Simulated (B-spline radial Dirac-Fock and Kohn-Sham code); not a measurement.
Scattering functions of Es

System: the free einsteinium atom in the configuration [Rn] 5f11 7s1 7p1 (an excited configuration).

These are calculated numbers from a radial finite-basis atomic code; the model is relativistic Hartree-Fock (Dirac-Fock) wave functions, averaged over the configuration. f₀ is the Fourier transform of the spherical electron density, S the Waller-Hartree incoherent function, and s = sin θ/λ.

```csv
s (Å⁻¹),f₀,S
0,99.000,0.000
0.05,97.187,2.261
0.1,93.550,5.670
0.15,89.294,9.145
0.2,84.607,12.414
0.25,79.767,15.365
0.3,75.051,18.101
0.35,70.640,20.715
0.4,66.615,23.217
0.45,62.979,25.586
0.5,59.704,27.822
0.6,54.050,31.976
0.7,49.328,35.800
0.8,45.310,39.328
0.9,41.843,42.588
1,38.815,45.619
1.1,36.130,48.436
1.2,33.712,51.024
1.4,29.455,55.458
1.6,25.780,59.023
1.8,22.630,62.014
2,20.016,64.673
2.5,15.655,70.503
3,13.301,75.390
3.5,11.626,79.256
4,10.073,82.196
5,7.409,86.290
6,5.775,89.101
```

f₀ starts at the number of electrons, 99, and has fallen to half at s ≈ 0.70 Å⁻¹. The sum of ⟨r²⟩ over the electrons is 115.3 bohr². It fixes the forward electron scattering factor, f_e(0) = (a₀/3)Σ⟨r²⟩ = 20.339 Å.
